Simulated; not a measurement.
Species: Pu28+. Configuration: [Kr] 4d10 4f14 5s2 5p4. All-electron calculation, scalar-relativistic Kohn-Sham, PBE, spin-unpolarised, spherical densities, point nucleus. Program: a radial shooting solver on a logarithmic mesh with Libxc functionals. Some entries of the table are withheld. Estimate them.

orbital  occ.  eigenvalue (hartree)  <r^2> (bohr^2)  <r> (bohr)
1s          2             -4527.092             (1)     0.01320
2s          2             -876.3947             (2)     0.05541
2p          6             -726.8059        0.003315     0.05198
3s          2             -243.3271         0.02340      0.1429
3p          6             -202.0200         0.02532      0.1477
3d         10             -167.6460         0.02110      0.1344
4s          2             -82.53436          0.1064      0.3073
4p          6             -68.95204          0.1243      0.3311
4d         10             -55.80587          0.1335      0.3411
4f         14             -42.09471          0.1268      0.3309
5s          2                   (3)             (4)      0.5991
5p          4             -32.43503             (5)      0.6528

Answer. 
(1) 1s <r^2> (bohr^2): 0.0002455
(2) 2s <r^2> (bohr^2): 0.003658
(3) 5s eigenvalue (hartree): -37.26404
(4) 5s <r^2> (bohr^2): 0.3996
(5) 5p <r^2> (bohr^2): 0.4756

Cost: the calculation behind this needed 0.19 s of wall time on one thread (processor not recorded).
